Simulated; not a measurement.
Np84+, configuration [He] 2s2 2p4 6p1 (not the ground configuration). Method: scalar-relativistic Kohn-Sham, SCAN, spin-polarised, spherical densities, finite nucleus; open shells are filled with parallel spins first (spin-orbit coupling, left out, can overturn this in heavy ions); meta-GGA in the generalised Kohn-Sham scheme; Fermi nuclear charge, rms radius 5.7436 fm; computed with a radial shooting solver on a logarithmic mesh with Libxc functionals.

Normalised radial functions P(r) = r R(r), r in bohr:

r,2s up,2p down,6p up
0.001717,1.6929,0.1004,0.0218
0.001952,1.8095,0.1229,0.0267
0.002218,1.9260,0.1504,0.0327
0.002521,2.0402,0.1840,0.0399
0.002865,2.1490,0.2248,0.0487
0.003256,2.2488,0.2743,0.0594
0.003701,2.3350,0.3342,0.0723
0.00424,2.4055,0.4114,0.0888
0.004819,2.4455,0.4991,0.1075
0.005477,2.4523,0.6039,0.1297
0.006225,2.4178,0.7285,0.1559
0.007075,2.3332,0.8754,0.1865
0.008042,2.1892,1.0474,0.2218
0.00914,1.9771,1.2466,0.2622
0.01039,1.6889,1.4748,0.3074
0.01181,1.3185,1.7326,0.3571
0.01342,0.8635,2.0191,0.4101
0.01525,0.3252,2.3308,0.4647
0.01747,-0.3293,2.6841,0.5211
0.01986,-1.0052,3.0261,0.5683
0.02257,-1.7145,3.3640,0.6040
0.02565,-2.4233,3.6797,0.6212
0.02916,-3.0904,3.9514,0.6117
0.03314,-3.6671,4.1548,0.5666
0.03766,-4.1054,4.2653,0.4781
0.0428,-4.3631,4.2612,0.3406
0.04865,-4.4106,4.1271,0.1542
0.05529,-4.2387,3.8585,-0.0724
0.06335,-3.8339,3.4373,-0.3342
0.072,-3.2891,2.9405,-0.5642
0.08183,-2.6511,2.3872,-0.7310
0.093,-1.9947,1.8259,-0.7830
0.1057,-1.3900,1.3056,-0.6776
0.1201,-0.8888,0.8642,-0.3977
0.1365,-0.5161,0.5242,0.0246
0.1552,-0.2688,0.2879,0.4938
0.1764,-0.1239,0.1412,0.8598
0.2005,-0.0497,0.0609,0.9586
0.2278,-0.0170,0.0227,0.6862
0.261,-0.0045,0.0066,0.0355
0.2967,-0.0010,0.0017,-0.6826
0.3372,-0.0002,0.0004,-1.1533
0.3832,0.0000,0.0001,-1.0825
0.4356,0.0000,0.0000,-0.4221
0.495,0.0000,0.0000,0.5541
0.5626,0.0000,0.0000,1.3903
0.6395,0.0000,0.0000,1.7265
0.7268,0.0000,0.0000,1.5170
0.826,0.0000,0.0000,1.0110
0.9464,0.0000,0.0000,0.4924
1.076,0.0000,0.0000,0.1894
1.222,0.0000,0.0000,0.0546
1.389,0.0000,0.0000,0.0115
1.579,0.0000,0.0000,0.0017
1.795,0.0000,0.0000,0.0002

2s up: eigenvalue -31451 eV, 1 radial node at r = 0.0163 bohr, <r> = 0.0552 bohr, 90 % of the charge inside 0.0860 bohr. 2p down: eigenvalue -27562 eV, 0 radial nodes, <r> = 0.0513 bohr, 90 % of the charge inside 0.0835 bohr. 6p up: eigenvalue -2862.4 eV, 4 radial nodes at r = 0.0532, 0.136, 0.263, 0.461 bohr, <r> = 0.591 bohr, 90 % of the charge inside 0.811 bohr.

Run time: the calculation behind this took 0.09 s (wall time) on one thread (processor not recorded).
